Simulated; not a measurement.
These are the eigenvalues of the occupied orbitals of an atom or ion with whole-number occupations (eV). All-electron calculation, non-relativistic Kohn-Sham, BLYP, spin-polarised, spherical densities, point nucleus. Program: a radial shooting solver on a logarithmic mesh with Libxc functionals.

orbital  eigenvalue
1s down   -114601.1
1s up     -114601.1
2s up     -20170.20
2s down   -20170.10
2p up     -19559.46
2p down   -19559.41
3s up     -5221.810
3s down   -5220.594
3p up     -4918.666
3p down   -4917.546
3d up     -4351.893
3d down   -4351.065
4s up     -1392.411
4s down   -1391.954
4p up     -1249.278
4p down   -1248.789
4d up     -981.4649
4d down   -980.8765
4f up     -607.8917
4f down   -606.9589
5s up     -340.4558
5s down   -336.5885
5p up     -282.6437
5p down   -278.6587
5d up     -180.1476
5d down   -175.9807
6s up      -79.7290
6s down    -77.4762
6p up      -62.4803
6p down    -60.6810
5f up      -59.1128
5f down    -55.1746

Which element is it, and in what charge state? The configuration may be excited. Open shells, if any, are filled with parallel spins first.

Answer. Z = 98, californium, charge +4: Cf4+ in [Rn] 5f8. The list shows which subshells hold electrons but not how many an open one holds; the 1s level, -4211.5 hartree, gives Z - s = 91.8 by -(Z - s)^2/2, which with screening narrows Z to a few neighbours, and the depths of the outer levels then fix element, charge and occupations together.

Timing: the calculation behind this took 0.33 s (wall time) on one thread (processor not recorded).
